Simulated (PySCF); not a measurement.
Ligand exchange on a metal centre used in film growth or etching (Zr Cl-OCH3). All species are isolated molecules in the gas phase. One relaxed conformer stands for each flexible species; it need not be the lowest.

The HOMO–LUMO gap from two functionals at the same geometries (r2SCAN-D4/def2-SVP), both in PySCF: PBE-D3(BJ)/def2-TZVP and TPSSh-D3(BJ)/def2-TZVP. 

```tsv
species	TPSSh-D3(BJ)/def2-TZVP (eV)
0 of 4 Cl replaced by OCH3	5.83
1 of 4 Cl replaced by OCH3 ([Zr(Cl)3(OCH3)])	6.09
2 of 4 Cl replaced by OCH3 ([Zr(Cl)2(OCH3)2])	6.28
4 of 4 Cl replaced by OCH3	6.63
```

**Question.** What does PBE-D3(BJ)/def2-TZVP give for each?

**Answer.** 
- 0 of 4 Cl replaced by OCH3: 4.82
- 1 of 4 Cl replaced by OCH3 ([Zr(Cl)3(OCH3)]): 5.02
- 2 of 4 Cl replaced by OCH3 ([Zr(Cl)2(OCH3)2]): 5.15
- 4 of 4 Cl replaced by OCH3: 5.47
Over these rows, drawn at random from the members with no instability flagged (it was tested for open shells, ions and some series alone), PBE minus TPSSh-D3(BJ): mean -1.09 eV, from -1.16 eV to -1.01 eV.
